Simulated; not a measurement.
cis-MnF2(acac)2 (C₁₀H₁₄F₂MnO₄). Charge 0, multiplicity 4. Geometry PBE-D4/def2-SVP; atoms count from 1.

```xyz
31

Mn   -0.0437    0.2798    0.8957
F     1.0663    0.0775    2.2449
F    -1.2629    1.1818    1.7864
O     1.2467   -0.6494   -0.2274
C     1.6480   -1.8484   -0.0231
C     2.9047   -2.2339   -0.7614
C     0.9833   -2.7835    0.7994
C    -0.2723   -2.5246    1.3845
C    -1.0262   -3.6151    2.1023
O    -0.8816   -1.3952    1.3443
H     3.1342   -3.3115   -0.6795
H     2.8096   -1.9482   -1.8277
H     3.7520   -1.6482   -0.3483
H     1.4056   -3.7917    0.8946
H    -0.5248   -4.5966    2.0279
H    -2.0529   -3.6856    1.6910
H    -1.1299   -3.3337    3.1705
O     0.7974    1.9352    0.3855
C     0.2190    2.8703   -0.2775
C     0.9384    4.1946   -0.2456
C    -0.9718    2.7163   -1.0150
C    -1.5876    1.4618   -1.2150
C    -2.7658    1.3260   -2.1458
O    -1.2037    0.3706   -0.6652
H     0.4723    4.9464   -0.9074
H     0.9431    4.5732    0.7973
H     1.9980    4.0456   -0.5343
H    -1.3723    3.5878   -1.5479
H    -2.9612    2.2470   -2.7238
H    -3.6647    1.0766   -1.5443
H    -2.5971    0.4752   -2.8350
```

Single mean-field runs in def2-TZVP are fitted with def2-universal-jkfit.

Estimate the Mulliken populations of the heavy atoms from the PBE0/def2-TZVP orbitals of the program.


```
atom  charge (e)  spin (α − β)  d electrons
 Mn1        0.62          3.08         5.08
  F2       -0.38          0.04            –
  F3       -0.38          0.04            –
  O4       -0.29         -0.04            –
  C5        0.39          0.00            –
  C6       -0.39         -0.01            –
  C7       -0.41          0.01            –
  C8        0.41          0.00            –
  C9       -0.39         -0.01            –
 O10       -0.27         -0.05            –
 O18       -0.27         -0.05            –
 C19        0.42          0.00            –
 C20       -0.39         -0.01            –
 C21       -0.41          0.01            –
 C22        0.39          0.00            –
 C23       -0.39         -0.01            –
 O24       -0.29         -0.04            –
```
Mulliken values depend strongly on the basis.

Where does the spin sit?

Summed by element: Mn 3.08, F 0.09, O -0.18, C 0.02, H 0.00, of 3 unpaired in all. Largest on single atoms: Mn1 3.08, O18 -0.05, O10 -0.05.

And the Mayer bond orders between heavy atoms (over 0.3)?

Mn1–F2 0.97 (1.76 Å); Mn1–F3 0.97 (1.76 Å); Mn1–O4 0.64 (1.95 Å); Mn1–O10 0.69 (1.93 Å); Mn1–O18 0.69 (1.93 Å); Mn1–O24 0.64 (1.95 Å); O4–C5 1.41 (1.28 Å); C5–C6 0.97 (1.51 Å); C5–C7 1.38 (1.41 Å); C7–C8 1.39 (1.41 Å); C8–C9 0.98 (1.51 Å); C8–O10 1.35 (1.28 Å); O18–C19 1.35 (1.28 Å); C19–C20 0.98 (1.51 Å); C19–C21 1.39 (1.41 Å); C21–C22 1.37 (1.41 Å); C22–C23 0.97 (1.51 Å); C22–O24 1.41 (1.28 Å).
